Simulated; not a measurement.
Species: As23+. Configuration: [Ne]. Method: scalar-relativistic Kohn-Sham, BP86, spin-polarised, spherical densities, finite nucleus; Fermi nuclear charge, rms radius 4.0968 fm; computed with a radial shooting solver on a logarithmic mesh with Libxc functionals.

Local quantities along the radius. ELF = 1/(1 + alpha^2) is the electron localisation function; alpha = (tau - tau_W)/tau_unif compares the Pauli kinetic energy density with that of the uniform gas (summed over spins); r v_xc is r times the local exchange-correlation potential of spin up (hartree bohr); -r V(r) is the screened charge that the Kohn-Sham potential of spin up presents (atomic units); 4 pi r^2 rho is in e/bohr. tau is taken from the large components.

r (bohr)    ELF    alpha    r v_xc  -r V(r)  4 pi r^2 rho
0.00189   1.000  0.01714  -0.09966    32.86         1.159
0.002365  1.000  0.01740   -0.1114    32.81         1.735
0.002935  1.000  0.01792   -0.1255    32.76         2.541
0.003672  1.000  0.01883   -0.1435    32.68         3.739
0.004557  1.000  0.02015   -0.1646    32.59         5.363
0.005701  1.000  0.02215   -0.1907    32.48         7.682
0.007075  0.999  0.02497   -0.2203    32.34         10.67
0.008852  0.999  0.02927   -0.2557    32.17         14.66
0.01099   0.999  0.03555   -0.2941    31.96         19.38
0.01374   0.998  0.04579   -0.3376    31.70         24.98
0.01706   0.996  0.06210   -0.3816    31.40         30.60
0.02134   0.992  0.09186   -0.4270    31.02         35.82
0.02649   0.979   0.1458   -0.4671    30.59         39.23
0.03314   0.937   0.2588   -0.5008    30.08         40.11
0.04113   0.810   0.4850   -0.5227    29.52         38.18
0.05145   0.535   0.9316   -0.5347    28.86         34.45
0.06386   0.319    1.462   -0.5399    28.16         31.61
0.07989   0.302    1.519   -0.5680    27.38         32.16
0.09915   0.480    1.041   -0.6669    26.65         36.63
0.124     0.721   0.6226   -0.7821    25.90         42.21
0.154     0.841   0.4353   -0.8520    25.20         43.18
0.1926    0.876   0.3762   -0.8573    24.57         36.08
0.239     0.856   0.4094   -0.7850    24.09         23.52
0.2991    0.752   0.5739   -0.6370    23.73         10.89
0.3712    0.476    1.049   -0.4672    23.49         3.526
0.4643    0.115    2.768   -0.3322    23.34        0.6698
0.5763    0.009    10.57   -0.2601    23.26       0.07527
0.721     0.000    70.97   -0.1812    23.18      0.003675

On this mesh the ELF has minima near r = 0.071 bohr, which separate the shells, and maxima near 0.19 (0.88).

Run time: the calculation behind this took 0.09 s of wall time on one thread of Intel Xeon Platinum 8488C. The host was shared, so the time is rough.
